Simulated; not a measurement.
Species: Ac27+. Configuration: [Kr] 4d10 4f14 5s2.

Calculated with a radial shooting solver on a logarithmic mesh with Libxc functionals: scalar-relativistic Kohn-Sham, PBEsol, spin-polarised, spherical densities, finite nucleus; Fermi nuclear charge, rms radius 5.6697 fm.

Energy parts (hartree):
part                       energy
total                 -25376.2484
kinetic                29465.3573
electron-nucleus      -62241.0795
Hartree                 7810.5287
exchange-correlation    -411.0549

Orbitals (lengths in bohr, moments of r in powers of bohr; r(90%) holds 90 % of the orbital's charge):
| orbital | occ. | eigenvalue (hartree) | <r^2> | <r> | r(90%) | <1/r> |
|---|---|---|---|---|---|---|
| 1s | 2 | -3957.663 | 0.0002874 | 0.01434 | 0.0265 | 115.6 |
| 2s | 2 | -752.4148 | 0.004310 | 0.06021 | 0.0939 | 27.25 |
| 2p | 6 | -636.6435 | 0.003788 | 0.05561 | 0.0909 | 23.16 |
| 3s | 2 | -206.9359 | 0.02756 | 0.1551 | 0.228 | 10.08 |
| 3p | 6 | -174.4696 | 0.02917 | 0.1585 | 0.237 | 8.922 |
| 3d | 10 | -144.8379 | 0.02420 | 0.1439 | 0.223 | 8.313 |
| 4s | 2 | -70.12996 | 0.1269 | 0.3355 | 0.479 | 4.416 |
| 4p | 6 | -59.40281 | 0.1458 | 0.3587 | 0.517 | 3.928 |
| 4d | 10 | -48.11930 | 0.1574 | 0.3704 | 0.546 | 3.568 |
| 4f | 14 | -36.01408 | 0.1536 | 0.3637 | 0.560 | 3.250 |
| 5s | 2 | -32.46109 | 0.4762 | 0.6542 | 0.912 | 2.162 |

The highest occupied level is 5s at -883.31 eV. The density falls to 0.001 e/bohr^3 at r = 1.39 bohr.

Run time: the calculation behind this took 0.19 s of wall time on one thread (processor not recorded).
